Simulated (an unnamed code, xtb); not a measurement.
## C3H2Li2: which of two structures lies lower

Structure I is a singlet given by its coordinates and structure II is a singlet given by its coordinates. Both are isolated molecules in the gas phase, relaxed with B3LYP-D3(BJ)/def2-SVP.

I (Å):

```yaml
atoms:
  - { symbol: C, position_ang: [-1.9111, 1.0360, 0.9365] }
  - { symbol: C, position_ang: [-1.4096, 0.0481, 0.3039] }
  - { symbol: C, position_ang: [-1.0068, -1.2728, 0.0308] }
  - { symbol: Li, position_ang: [-1.9792, -0.7980, 1.8998] }
  - { symbol: Li, position_ang: [-1.4564, 2.1319, -0.5239] }
  - { symbol: H, position_ang: [-1.5615, -1.8320, -0.7360] }
  - { symbol: H, position_ang: [0.0703, -1.4922, 0.0265] }
```

Close contacts (Å): C1–C2 1.28, C1–Li4 2.07, C1–Li5 1.88, C2–C3 1.41, C2–Li4 1.89, C2–Li5 2.24, C3–Li4 2.16, C3–H6 1.10, C3–H7 1.10.

II (Å):

```xyz
7

C    -2.2313   -0.5147    1.0939
C    -1.1594   -0.5925    0.1991
C    -0.2518   -0.2354   -0.6076
Li   -1.4598    1.2802    0.2380
Li    1.1741   -0.4296   -1.7879
H    -3.2060   -0.8973    0.7580
H    -2.0305   -0.7368    2.1521
```

Close contacts (Å): C1–C2 1.40, C1–Li4 2.13, C2–C3 1.27, C2–Li4 1.90, C3–Li4 2.11, C3–Li5 1.86, C1–H6 1.10, C1–H7 1.10.

Energies in hartree; the thermal terms are from B3LYP-D3(BJ)/def2-SVP harmonic frequencies (ideal gas, rigid rotor, one conformer each, 200 K, 1 atm) and include the zero-point energy:

```
                                I           II
E, CCSD(T)/def2-TZVPP  −130.245406  −130.246804
    zero-point energy     0.035814     0.036217
         H(200 K) − E     0.039725     0.039994
         G(200 K) − E     0.018541     0.019211
```

Problem. Work out ΔE, ΔE₀, ΔH and ΔG for I → II in kJ/mol (1 Eh = 2625.50 kJ/mol) and the equilibrium ratio [II]/[I].

Solution. 1. ΔE = −130.246804 − (−130.245406) = −0.001398 Eh = −3.67 kJ/mol.
2. ΔE₀ = ΔE + ΔZPE = −0.001398 + (+0.000403) Eh = −2.61 kJ/mol.
3. ΔH = ΔE + (+0.000269) Eh = −2.96 kJ/mol.
4. ΔG = ΔE + (+0.000670) Eh = −1.91 kJ/mol, so ΔS = (ΔH − ΔG)/T = −5.3 J/(mol K).
5. kT = 0.6334 mEh, so K = [II]/[I] = exp(−ΔG/kT) = exp(+1.15) ≈ 3.2.

The two are too close for this level to say which is favoured. An error of 4 kJ/mol in ΔG would change K by a factor of 11. Mirror images and further conformers aren't counted.

Other levels gave ΔE = −10.5 (B3LYP-D3(BJ)/def2-SVP); −10.8 (HF/def2-TZVPP); −4.1 (MP2/def2-TZVPP) kJ/mol. The correlated steps freeze 3 core orbitals; the last core shell of Li is correlated, in a basis made for valence electrons. Programs: unnamed code.

The unnamed code was a development build.
